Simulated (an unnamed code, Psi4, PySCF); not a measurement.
C$_{5}$H$_{6}$N (SMILES c1cc[nH+]cc1), charge +1, singlet, at a GFN2-xTB geometry. Base run: B3LYP/cc-pVDZ run with PySCF.

PySCF was given this input:
```python
from pyscf import gto, scf, dft

mol = gto.Mole()
mol.atom = '''
    N    -0.003003   -0.002782    1.309270
    C     0.003246    0.003008   -1.415386
    C     0.001585    1.170767    0.669105
    C    -0.004642   -1.173600    0.664109
    C    -0.001554   -1.199678   -0.716221
    C     0.004827    1.202711   -0.711101
    H     0.005722    0.005302   -2.494972
    H     0.002617    2.071476    1.265478
    H    -0.008401   -2.076836    1.256638
    H    -0.002879   -2.144650   -1.236157
    H     0.008528    2.149884   -1.227005
    H    -0.005339   -0.004947    2.328089
'''
mol.basis = 'cc-pvdz'
mol.charge = 1
mol.spin = 0
mol.verbose = 3
mol.build()

mf = dft.RKS(mol)
mf.xc = 'b3lyp'
mf.kernel()
```

The same geometry, method and basis name were run in the unnamed code and Psi4 and PySCF, at each program's defaults and at the settings that a row names. The base is PySCF at its defaults. Differences at the defaults can come from grids, fitting, cores and function types together.

| code and settings | ΔE vs base (µEh) | basis functions | E (Eh) | SCF cycles |
|---|---|---|---|---|
| PySCF, defaults (exact integrals, its default grid, spherical functions) | 0.0 | 114 | -248.66924 | 10 |
| Psi4, defaults (density fitting with its default set, its default grid, spherical functions) | 9.9 | 114 | -248.66923 | 9 |
| unnamed code, defaults (factorised integrals, its default grid, spherical functions) | 23.2 | 114 | -248.66922 | - |
| PySCF, density fitting with def2-universal-jkfit | ? | 114 | ? | 10 |
| PySCF, fine grid | 7.2 | 114 | -248.66923 | 10 |
| Psi4, exact integrals, spherical functions, fine grid | 7.2 | 114 | -248.66923 | 12 |
| unnamed code, high accuracy | 6.4 | 114 | -248.66923 | - |

Q: Fill in the missing entries.

A: 
- PySCF, density fitting with def2-universal-jkfit, ΔE vs base (µEh): -60.6
- PySCF, density fitting with def2-universal-jkfit, E (Eh): -248.66930
